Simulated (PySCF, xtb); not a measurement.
CH6AlOP, SMILES [CH3][Al]([PH2])[OH]. One conformer was computed; it need not be the lowest.

Harmonic wavenumbers (cm⁻¹) from xtb 6.7.1 with GFN2-xTB at its own minimum, in rising order: 80, 93, 107, 147, 179, 376, 412, 484, 490, 514, 573, 593, 626, 884, 1130, 1290, 1454, 1459, 2183, 2265, 2940, 2949, 2961, 3764.

What does PySCF with PBE-D3(BJ)/def2-SVP give at its own minimum? (The exact figures need the calculation; the answer reports its results.)

32, 80, 128, 174, 192, 367, 374, 494, 538, 586, 635, 641, 683, 844, 1044, 1159, 1375, 1375, 2304, 2322, 2967, 3059, 3079, 3813. Paired by order, the mean absolute difference is 57 cm⁻¹ and the zero-point energies are 40.0 and 40.4 kcal/mol.
